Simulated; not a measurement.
Results of a calculation; reference values are marked as such.
K3+, configuration [Ne] 3s2 3p4. Code: a radial shooting solver on a logarithmic mesh with Libxc functionals. Model: non-relativistic Kohn-Sham, PBE, spin-polarised, spherical densities, point nucleus; open shells are filled with parallel spins first.

Normalised radial functions P(r) = r R(r), r in bohr:

```
   r/bohr * 2p down (the largest magnitude, 1.62, reaches the edge; | marks zero)
 0.003336 *
  0.00424 *
 0.005348 *
 0.006798 *
 0.008573 *
   0.0109 |*
  0.01374 |*
  0.01733 | *
  0.02204 |  *
  0.02779 |   *
  0.03533 |      *
  0.04455 |         *
  0.05664 |             *
  0.07142 |                  *
  0.09007 |                         *
   0.1145 |                                 *
   0.1444 |                                          *
   0.1836 |                                                 *
   0.2315 |                                                      *
   0.2943 |                                                      *
   0.3712 |                                                 *
   0.4681 |                                       *
    0.595 |                          *
   0.7504 |               *
    0.954 |      *
    1.203 |  *
    1.529 |*
    1.929 *
    2.432 *
    3.092 *
      3.9 *
```

2p down: eigenvalue -322.05 eV, 0 radial nodes, <r> = 0.351 bohr, 90 % of the charge inside 0.579 bohr.

Cost: the calculation behind this took 0.07 s of wall time on one thread (processor not recorded).
